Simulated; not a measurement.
Input (CCSD(T)/def2-SVPD):

Input:
```yaml
crystal:
  periodic: [false, false, false]
  atoms:
    - {symbol: Li, position_ang: [-1.20992950, -0.69939566, -1.04594388]}
    - {symbol: C, position_ang: [0.37372186, 0.21602865, 0.32307013]}
    - {symbol: H, position_ang: [0.76040696, -0.71883287, 0.71460086]}
    - {symbol: H, position_ang: [-0.30744477, 0.79479214, 0.93775102]}
    - {symbol: H, position_ang: [0.93449518, 0.72605576, -0.45294105]}
basis:
  gaussian:
    orbitals: def2-SVPD
total_charge: 1
magnetization: {spin_polarized: true, initial_magnetization: 1}
correlation: {method: ccsd_t, electrons: outside_noble_gas}
output: {forces: true}
```

End of the output:

```
WARN dft: RAYON_NUM_THREADS=1 ignored (pool sized by the plan → 1); use --threads N
Functional definition: HF
integrals: 0.04 GiB planned
606 factors; integrals over basis functions are off by at most 1.0e-3 eV
mean field: 0.09 GiB planned
mean field evaluation 1: about -1270.8093 eV, gradient 2.1e1 eV
mean field evaluation 2: about -1270.8085 eV, gradient 2.1e1 eV
mean field evaluation 4: about -1273.1581 eV, gradient 1.0e0 eV
mean field evaluation 8: about -1273.1723 eV, gradient 2.5e-4 eV
mean field evaluation 16: about -1273.1728 eV, gradient 1.1e-1 eV
mean field -1273.17228804 eV, -46.7882185982 hartree, gradient 1.6e-6 eV, S^2 0.758910; 0 other end points of the search recorded, 0 dependent functions left out
2 core orbitals not correlated
reference -1273.17228804 eV, -46.7882185982 hartree; 4, 3 occupied and 50, 51 virtual orbitals, 606 factors
densities: 0.23 GiB planned
second order -3.61792514 eV of doubles, -0.00000000 eV of singles
coupled cluster: 0.17 GiB planned
cycle   1  -4.07040963 eV  change   -4.5e-1 eV  update   4.0e-2
cycle   2  -4.20826297 eV  change   -1.4e-1 eV  update   1.4e-2
cycle   3  -4.21858588 eV  change   -1.0e-2 eV  update   4.2e-3
cycle   4  -4.21899703 eV  change   -4.1e-4 eV  update   1.5e-3
cycle   5  -4.21910962 eV  change   -1.1e-4 eV  update   5.2e-4
cycle   6  -4.21920831 eV  change   -9.9e-5 eV  update   1.5e-4
cycle   7  -4.21923155 eV  change   -2.3e-5 eV  update   4.8e-5
cycle   8  -4.21923006 eV  change    1.5e-6 eV  update   1.5e-5
cycle   9  -4.21922894 eV  change    1.1e-6 eV  update   4.5e-6
cycle  10  -4.21922979 eV  change   -8.5e-7 eV  update   1.3e-6
perturbative correction -0.08950682 eV, -0.0032893148 hartree
the calculation of the forces begins
Total energy: -1277.48102464 eV, -46.9465617479 hartree
Atom 0 at    -1.209930    -0.699396    -1.045944 Å, force    -0.118699    -0.068614    -0.102611 eV/Å
Atom 1 at     0.373722     0.216029     0.323070 Å, force    -0.012907    -0.007461    -0.011157 eV/Å
Atom 2 at     0.760407    -0.718833     0.714601 Å, force     0.159189    -0.356373     0.159776 eV/Å
Atom 3 at    -0.307445     0.794792     0.937751 Å, force    -0.254159     0.229527     0.246154 eV/Å
Atom 4 at     0.934495     0.726056    -0.452941 Å, force     0.226576     0.202920    -0.292161 eV/Å
Dipole moment:    -0.960718    -0.555340    -0.830509 e Å
```
